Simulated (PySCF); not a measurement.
Intended: H$_{4}$FNOSi, singlet, geometry from GFN2-xTB, BHANDHLYP/6-31G run with PySCF.

Here is a job for PySCF.
```python
from pyscf import gto, scf, dft

mol = gto.M(
    atom='''
Si   -0.07646868   -0.15835313   -0.30364867
N     1.53053223   -0.47889013    0.17408715
O    -0.36470058    1.42730071   -0.48707029
F    -1.00918764   -0.67716079    0.90357805
H    -0.43788069   -0.92866293   -1.47430814
H     2.29377977   -0.08894408   -0.34986159
H     1.75190987   -0.51241133    1.15541507
H    -1.25067967    1.77523447   -0.53441416
''',
    basis='6-31g',
    verbose=4,
)

mf = dft.RKS(mol)
mf.xc = '0.5*HF + B88, LYP'
mf.kernel()
```

What the program printed (banner, timings and long lists left out):

```
PySCF version 2.14.0

[INPUT] verbose = 4
[INPUT] num. atoms = 8
[INPUT] num. electrons = 42
[INPUT] charge = 0
[INPUT] spin (= nelec alpha-beta = 2S) = 0
[INPUT] symmetry False subgroup None
[INPUT] Mole.unit = angstrom
[INPUT] Symbol           X                Y                Z      unit          X                Y                Z       unit  Magmom
[INPUT]  1 Si    -0.076468680000  -0.158353130000  -0.303648670000 AA   -0.144504862307  -0.299244046668  -0.573812824388 Bohr   0.0
[INPUT]  2 N      1.530532230000  -0.478890130000   0.174087150000 AA    2.892286739520  -0.904971189457   0.328977035306 Bohr   0.0
[INPUT]  3 O     -0.364700580000   1.427300710000  -0.487070290000 AA   -0.689184213670   2.697207439297  -0.920429451512 Bohr   0.0
[INPUT]  4 F     -1.009187640000  -0.677160790000   0.903578050000 AA   -1.907088247896  -1.279648435394   1.707515046669 Bohr   0.0
[INPUT]  5 H     -0.437880690000  -0.928662930000  -1.474308140000 AA   -0.827474579336  -1.754918599736  -2.786038607817 Bohr   0.0
[INPUT]  6 H      2.293779770000  -0.088944080000  -0.349861590000 AA    4.334615555368  -0.168079951601  -0.661142586605 Bohr   0.0
[INPUT]  7 H      1.751909870000  -0.512411330000   1.155415070000 AA    3.310629849222  -0.968317076824   2.183418042495 Bohr   0.0
[INPUT]  8 H     -1.250679670000   1.775234470000  -0.534414160000 AA   -2.363442045861   3.354706955187  -1.009896399489 Bohr   0.0

nuclear repulsion = 187.15223647548
number of shells = 30
number of NR pGTOs = 128
number of NR cGTOs = 48
basis = 6-31g
ecp = {}

******** <class 'pyscf.dft.rks.RKS'> ********
method = RKS
initial guess = minao
damping factor = 0
level_shift factor = 0
DIIS = <class 'pyscf.scf.diis.CDIIS'>
diis_start_cycle = 1
diis_space = 8
diis_damp = 0
SCF conv_tol = 1e-09
SCF conv_tol_grad = None
SCF max_cycles = 50
direct_scf = True
direct_scf_tol = 1e-13
XC library pyscf.dft.libxc version 7.1.2
    S. Lehtola, C. Steigemann, M. J. T. Oliveira, and M. A. L. Marques,  SoftwareX 7, 1–5 (2018)
XC functionals = 0.5*HF + B88, LYP
    A. D. Becke,  Phys. Rev. A 38, 3098 (1988)
    C. Lee, W. Yang, and R. G. Parr,  Phys. Rev. B 37, 785 (1988)
    B. Miehlich, A. Savin, H. Stoll, and H. Preuss,  Chem. Phys. Lett. 157, 200 (1989)
radial grids:
    Treutler-Ahlrichs [JCP 102, 346 (1995); DOI:10.1063/1.469408] (M4) radial grids

becke partition: Becke, JCP 88, 2547 (1988); DOI:10.1063/1.454033
pruning grids: <function nwchem_prune>
grids dens level: 3
symmetrized grids: False
atomic radii adjust function: <function treutler_atomic_radii_adjust>
small_rho_cutoff = 0
Set gradient conv threshold to 3.16228e-05
Initial guess from minao.
tot grids = 100664
init E= -545.289211616806
  HOMO = -0.620094602266825  LUMO = -0.187039876769163  gap/eV = 11.78402
cycle= 1 E= -544.901984144205  delta_E= 0.387  |g|= 1.48  |ddm|= 2.68
  HOMO = -0.368325852827528  LUMO = 0.00694310112197094  gap/eV = 10.21159
cycle= 2 E= -544.992495184316  delta_E= -0.0905  |g|= 1.34  |ddm|= 1.93
  HOMO = -0.510586160099643  LUMO = -0.0401041936842719  gap/eV = 12.80247
cycle= 3 E= -545.324602393129  delta_E= -0.332  |g|= 0.0526  |ddm|= 0.951
  HOMO = -0.525329247049455  LUMO = -0.0347460220413447  gap/eV = 13.34945
cycle= 4 E= -545.325017701091  delta_E= -0.000415  |g|= 0.0371  |ddm|= 0.0688
  HOMO = -0.518536645521094  LUMO = -0.0344236583754216  gap/eV = 13.17339
cycle= 5 E= -545.325306523613  delta_E= -0.000289  |g|= 0.00207  |ddm|= 0.0275
  HOMO = -0.518427228969765  LUMO = -0.0341125305330094  gap/eV = 13.17887
cycle= 6 E= -545.325308899117  delta_E= -2.38e-06  |g|= 0.000581  |ddm|= 0.00443
  HOMO = -0.51864151283443  LUMO = -0.0342039879409852  gap/eV = 13.18222
cycle= 7 E= -545.325308994751  delta_E= -9.56e-08  |g|= 0.000348  |ddm|= 0.000879
  HOMO = -0.518595186072102  LUMO = -0.0342016521977935  gap/eV = 13.18102
cycle= 8 E= -545.32530902029  delta_E= -2.55e-08  |g|= 2.48e-05  |ddm|= 0.000279
  HOMO = -0.518599021000436  LUMO = -0.0341974272163803  gap/eV = 13.18124
cycle= 9 E= -545.325309020609  delta_E= -3.19e-10  |g|= 4.13e-06  |ddm|= 5.39e-05
  HOMO = -0.51859881536735  LUMO = -0.0341978170816064  gap/eV = 13.18122
Extra cycle  E= -545.325309020617  delta_E= -7.96e-12  |g|= 1.91e-06  |ddm|= 7.68e-06
converged SCF energy = -545.325309020617
```

**Question.** Diagnose this run.

**Answer.** The exchange weights add up to more than one. The run ends without an error, but with the wrong result: -545.32531 Eh against -521.58826 Eh for the correct input (-23.74 Eh). Signs: functional in use 0.5*HF + B88, LYP in place of bhandhlyp. Mend: '0.5*HF + 0.5*B88, LYP'.
```diff
 mf = dft.RKS(mol)
-mf.xc = '0.5*HF + B88, LYP'
+mf.xc = 'bhandhlyp'
 mf.kernel()
```
